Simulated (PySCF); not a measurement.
Choosing a molecule for a target property.

All species are isolated and taken at one optimised geometry, non-relativistic unless stated; the electronic structure was computed with PySCF and density fitting.

The conformers computed, where there is a choice (atom-mapped SMILES and torsion angles):
- `[CH3:1][C:2]#[C:3][C@@:4]([SiH3:5])([C:6]#[N:7])[CH:8]=[O:9]`: C3–C4–C8–O9 -169°
- `[CH2:1]=[C:2]1[CH2:3][C@@H:4]1[CH2:5][S:6][SiH3:7]`: C3–C4–C5–S6 -142°, C4–C5–S6–Si7 -63°
- `[CH2:1]=[CH:2][SiH2:3]/[CH:4]=[CH:5]\[S:6][CH3:7]`: C1–C2–Si3–C4 131°, C2–Si3–C4–C5 178°, C4–C5–S6–C7 180°
- `[CH:1]#[C:2][Si:3]([CH3:4])([CH3:5])[S:6][CH3:7]`: C2–Si3–S6–C7 -55°
- `[CH3:1][SiH2:2]/[CH:3]=[CH:4]/[C:5]([CH3:6])=[S:7]`: C1–Si2–C3–C4 -118°, C3–C4–C5–C6 -2°
- `[F:1][CH2:2][CH2:3][SiH2:4][SiH3:5]`: F1–C2–C3–Si4 57°, C2–C3–Si4–Si5 -65°
- `[CH3:1][C:2]#[C:3][CH2:4][S:5][SiH2:6][CH3:7]`: C3–C4–S5–Si6 66°, C4–S5–Si6–C7 176°
- `[CH3:1][SiH2:2]/[CH:3]=[CH:4]\[C:5]([CH3:6])=[S:7]`: C1–Si2–C3–C4 -81°, C3–C4–C5–C6 -170°
- `[CH2:1]=[CH:2][CH2:3][C@@H:4]1[CH2:5][SiH2:6][S:7]1`: C1–C2–C3–C4 120°, C2–C3–C4–C5 -68°

(1) Wanted: HOMO energy above -6.3 eV (PBE0/def2-SVPD) and lowest singlet excitation below 6 eV (TDDFT PBE0/def2-SVPD), at GFN2-xTB geometries. Which candidate meets both?
A. `FCC[SiH2][SiH3]`
B. `CC#C[C@@]([SiH3])(C#N)C=O`
C. `C=C[SiH2]/C=C\SC`
D. `C[SiH2]/C=C/C(C)=S`
E. `C[Si](C)(C#C)SC`
F. `C=C1C[C@@H]1CS[SiH3]`

(2) Wanted: static isotropic polarisability between 110 au and 112 au (PBE0/def2-SVPD) and dipole moment above 1.6 D (PBE0/def2-SVPD), at GFN2-xTB geometries. Which candidate meets both?
A. `CC#C[C@@]([SiH3])(C#N)C=O`
B. `C[SiH2]/C=C\C(C)=S`
C. `C[SiH2]/C=C/C(C)=S`
D. `CC#CCS[SiH2]C`
E. `S(C[C@@H]1C(C1)=C)[SiH3]`
F. `C=C[SiH2]/C=C\SC`

(3) Wanted: lowest triplet excitation (Tamm–Dancoff) above 4.6 eV (TDA PBE0/def2-SVPD) and electronic spatial extent ⟨r²⟩ about the centre of nuclear charge below 1000 bohr² (PBE0/def2-SVPD), at GFN2-xTB geometries. Which candidate meets both?
A. `C=C1C[C@@H]1CS[SiH3]`
B. `C#C[Si](C)(C)SC`
C. `CC#C[C@@]([SiH3])(C#N)C=O`
D. `CC(/C=C/[SiH2]C)=S`
E. `C[SiH2]/C=C\C(C)=S`
F. `C([SiH2][SiH3])CF`
G. `C=C[SiH2]/C=C\SC`

(4) Wanted: smallest rotational constant between 0.7 GHz and 0.87 GHz (GFN2-xTB) and HOMO–LUMO gap below 6.6 eV (PBE0/def2-SVPD), at GFN2-xTB geometries. Which candidate meets both?
A. `C#C[Si](C)(C)SC`
B. `FCC[SiH2][SiH3]`
C. `C=CC[C@@H]1C[SiH2]S1`
D. `CC#C[C@@]([SiH3])(C#N)C=O`
E. `C=C1C[C@@H]1CS[SiH3]`
F. `C=C[SiH2]/C=C\SC`

Answers

(1) C. Computed values:
```
                  species  HOMO energy  lowest singlet excitation
          FCC[SiH2][SiH3]     -8.30 eV                    7.14 eV
CC#C[C@@]([SiH3])(C#N)C=O     -7.77 eV                    4.23 eV
     C=C1C[C@@H]1CS[SiH3]     -6.79 eV                    5.52 eV
          C[Si](C)(C#C)SC     -6.64 eV                    5.19 eV
       C[SiH2]/C=C/C(C)=S     -6.39 eV                    2.04 eV
         C=C[SiH2]/C=C\SC     -6.26 eV                    4.96 eV
```

(2) B. Computed values:
```
                  species  static isotropic polarisability  dipole moment
CC#C[C@@]([SiH3])(C#N)C=O                         103.1 au         5.79 D
 S(C[C@@H]1C(C1)=C)[SiH3]                         106.6 au         1.75 D
            CC#CCS[SiH2]C                         108.9 au         1.55 D
       C[SiH2]/C=C\C(C)=S                         111.0 au         2.50 D
         C=C[SiH2]/C=C\SC                         113.6 au         2.00 D
       C[SiH2]/C=C/C(C)=S                         121.1 au         3.54 D
```

(3) F. Computed values:
| species | lowest triplet excitation (Tamm–Dancoff) | electronic spatial extent ⟨r²⟩ about the centre of nuclear charge |
| --- | --- | --- |
| CC(/C=C/[SiH2]C)=S | 1.58 eV | 1890 bohr² |
| C[SiH2]/C=C\C(C)=S | 1.72 eV | 1305 bohr² |
| C=C[SiH2]/C=C\SC | 3.51 eV | 1875 bohr² |
| CC#C[C@@]([SiH3])(C#N)C=O | 3.63 eV | 1592 bohr² |
| C=C1C[C@@H]1CS[SiH3] | 4.41 eV | 1371 bohr² |
| C#C[Si](C)(C)SC | 4.84 eV | 1239 bohr² |
| C([SiH2][SiH3])CF | 6.25 eV | 865 bohr² |

(4) D. Computed values:
| species | smallest rotational constant | HOMO–LUMO gap |
| --- | --- | --- |
| C=C[SiH2]/C=C\SC | 0.601 GHz | 5.78 eV |
| CC#C[C@@]([SiH3])(C#N)C=O | 0.842 GHz | 6.09 eV |
| C=CC[C@@H]1C[SiH2]S1 | 0.892 GHz | 6.35 eV |
| C=C1C[C@@H]1CS[SiH3] | 0.945 GHz | 6.68 eV |
| C#C[Si](C)(C)SC | 1.157 GHz | 6.45 eV |
| FCC[SiH2][SiH3] | 1.443 GHz | 8.32 eV |

Cost: 9 timed runs behind this (TDDFT PBE0/def2-SVPD; inputs of 14 to 17 atoms) took 24 s to 1.9 min of wall time each (median 84 s), on one thread of Arm Neoverse N1 or Arm Neoverse V1. The hosts were shared with other jobs, which can slow a run.
